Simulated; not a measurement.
Values are calculated unless marked as measured or tabulated.
Lr, 103 electrons, occupied as [Rn] 5f14 7s2 7p0.75 6d0.25 (fractional occupations, a model configuration). Level of theory: scalar-relativistic Kohn-Sham, r2SCAN, spin-polarised, spherical densities, finite nucleus; open shells are filled with parallel spins first (spin-orbit coupling, left out, can overturn this in heavy ions); meta-GGA in the generalised Kohn-Sham scheme; Fermi nuclear charge, rms radius 5.95 fm (estimated from 0.836 A^(1/3) + 0.57 fm) (a radial shooting solver on a logarithmic mesh with Libxc functionals).

Unscreened Slater integrals over Kohn-Sham orbitals (hartree). They are taken over the spin-up orbitals.

integral,value
"F0(7p,7p)",0.17580
"F2(7p,7p)",0.094643
"F0(7p,6d)",0.20808
"F2(7p,6d)",0.081331
"G1(7p,6d)",0.070499
"G3(7p,6d)",0.046755
"F0(7p,7s)",0.20337
"G1(7p,7s)",0.10643
"F0(7p,5f)",0.22974
"F2(7p,5f)",0.025763
"G2(7p,5f)",0.0060684
"G4(7p,5f)",0.0053185
"F0(6d,6d)",0.30348
"F2(6d,6d)",0.14746
"F4(6d,6d)",0.093978
"F0(6d,7s)",0.27516
"G2(6d,7s)",0.11589
"F0(6d,5f)",0.40522
"F2(6d,5f)",0.10112
"F4(6d,5f)",0.048555
"G1(6d,5f)",0.047632
"G3(6d,5f)",0.035958
"G5(6d,5f)",0.027124
"F0(7s,7s)",0.25918
"F0(7s,5f)",0.33333
"G3(7s,5f)",0.014161
"F0(5f,5f)",0.92424
"F2(5f,5f)",0.45691
"F4(5f,5f)",0.29853
"F6(5f,5f)",0.21940

Derived for the open shells (J is the average intra-shell exchange parameter used in DFT+U). 7p: J = F2/5 = 0.01893 hartree. 6d: Racah B = F2/49 - 5 F4/441 = 0.001944 hartree, C = 35 F4/441 = 0.007459 hartree, C/B = 3.84, F4/F2 = 0.637, J = (F2 + F4)/14 = 0.01725 hartree.

Cost: the run behind this needed 0.36 s of wall time on one thread (processor not recorded).
